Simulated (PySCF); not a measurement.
Isomers of CH4OSi2. Isolated molecules, 0 K electronic values unless said otherwise. One relaxed conformer stands for each flexible species; it need not be the lowest. Strings in code marks are SMILES.

These are PBE-D3(BJ)/def2-TZVP // B3LYP-D3(BJ)/def2-TZVP (PySCF) values and carry that method's errors. Excitations are Tamm–Dancoff values on a coarser integration grid. The basis has no diffuse functions, so Rydberg states are missing or too high.

| species | T1 excitation (TDA) (eV) | HOMO (eV) | S1–T1 gap (TDA) (eV) | LUMO (eV) | S1 oscillator strength |
|---|---|---|---|---|---|
| `[SiH](=[SiH2])C=O` (O–C–Si–Si torsion 21°) | 1.41 | -5.53 | 0.96 | -3.56 | 0.004 |
| `[SiH2]=[Si]1CO1` | 1.77 | -5.70 | 2.03 | -3.22 | 0.010 |
| `O=[SiH]C=[SiH2]` (O–Si–C–Si torsion 0°) | 2.48 | -6.08 | 0.25 | -3.40 | 0.000 |
| `O=C=[SiH][SiH3]` | 2.74 | -5.86 | 0.32 | -2.90 | 0.003 |
| `C=[SiH][SiH]=O` (C–Si–Si–O torsion 180°) | 2.03 | -6.43 | 0.83 | -3.78 | 0.000 |
| `C1=[SiH][SiH2]O1` | 1.75 | -5.34 | 2.22 | -2.90 | 0.040 |
